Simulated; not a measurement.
Species: C2H2N3, charge 0, doublet. C2H2N3 (SMILES C1=NC=N[N]1, doublet).
B3LYP-D3(BJ)/def2-TZVP minimum from the program:
```xyz
7

C      1.0926    -0.0044    -0.0122
N      0.4020     1.1297     0.0223
C     -0.8501     0.6861     0.0257
N     -0.9380    -0.7313    -0.0069
N      0.2654    -1.1591    -0.0304
H      2.1698    -0.0755    -0.0259
H     -1.7303     1.3107     0.0502
```
Charge 0, spin multiplicity 2.

Quantity: atomisation energy (electronic, to ground-state atoms), in kcal/mol. Radicals and triplets start from unrestricted determinants; spin-orbit coupling is neglected. CBS(X,Y): correlation extrapolated as X^-3, Hartree-Fock from the larger set. A bracket is a step between two methods taken in the basis named. The functionals are non-relativistic, so their misses hold any scalar relativity. Double hybrids freeze cores in their MP2 part. '+ core + X2C': CCSD(T) terms for core correlation (cc-pwCVTZ) and scalar relativity (cc-pVTZ-DK). Where a partner has so few electrons that a lower coupled-cluster level is exact, that level stands in. The UHF reference of C2H2N3 (C1=NC=N[N]1, doublet) is spin-contaminated (<S^2> up to 0.12 over the pure value in the sets run). The determinant of C2H2N3 (C1=NC=N[N]1, doublet) is a saddle point of the SCF energy; a lower one exists, which strains HF and MP2.

CCSD(T)/CBS(cc-pVTZ,cc-pVQZ) + [CCSDT(Q) - CCSD(T)]/cc-pVDZ + core + X2C gives 703.1 kcal/mol.

**Question.** How far off this value is PBE/def2-TZVPD, in which direction, and how far these levels: r2SCAN/def2-TZVPD, B3LYP/def2-TZVPD, PBE0/def2-TZVPD, wB97M-V/def2-TZVPD, B2PLYP/def2-TZVPD, CCSD(T)/CBS(cc-pVTZ,cc-pVQZ) + core + X2C?

**Answer.** PBE gives 754.3 kcal/mol, 51.2 kcal/mol above it. Differences of the others: r2SCAN/def2-TZVPD 3.3; B3LYP/def2-TZVPD 3.9; PBE0/def2-TZVPD 14.6; wB97M-V/def2-TZVPD 7.9; B2PLYP/def2-TZVPD -3.1; CCSD(T)/CBS(cc-pVTZ,cc-pVQZ) + core + X2C -1.7 kcal/mol.
